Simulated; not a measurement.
Os64+, 12 electrons, occupied as [Ne] 3s2. Calculated with a radial shooting solver on a logarithmic mesh with Libxc functionals: scalar-relativistic Kohn-Sham, PBE, spin-polarised, spherical densities, point nucleus.

Normalised radial functions P(r) = r R(r), r in bohr:

```
   r/bohr * 1s, o 2s, + 3p (the largest magnitude, 6.63, reaches the edge; | marks zero, & curves that meet)
 0.001745                             +   o       *
 0.002148                             +    o        *
 0.002666                             +     o         *
 0.003309                             +     o           *
 0.004107                             +      o            *
 0.005097                             |+      o             *
 0.006275                             |+      o               *
 0.007788                             |+      o                 *
 0.009666                             | +     o                  *
    0.012                             | +    o                   *
  0.01489                             |  +  o                   *
  0.01833                             |  o+                   *
  0.02275                             o    +              *
  0.02824                         o   |     +         *
  0.03505                    o        |      +    *
  0.04315                 o           |      +*
  0.05355              o              |   *+
  0.06646             o               | *+
  0.08249               o            +|*
   0.1024                  o     +    *
    0.126                    + o      *
   0.1564                  +       o  *
   0.1942                   +        o*
    0.241                      +      &
   0.2991                         +   &
   0.3682                           + &
    0.457                             &
   0.5672                             &
```

1s: eigenvalue -79435 eV, 0 radial nodes, <r> = 0.0177 bohr, 90 % of the charge inside 0.0323 bohr. 2s: eigenvalue -18130.7 eV, 1 radial node at r = 0.0224 bohr, <r> = 0.0739 bohr, 90 % of the charge inside 0.114 bohr. 3p (empty): eigenvalue -6960.7 eV, 1 radial node at r = 0.0795 bohr, <r> = 0.174 bohr, 90 % of the charge inside 0.258 bohr.

Cost: the calculation behind this took 0.16 s (wall time) on one thread (processor not recorded).
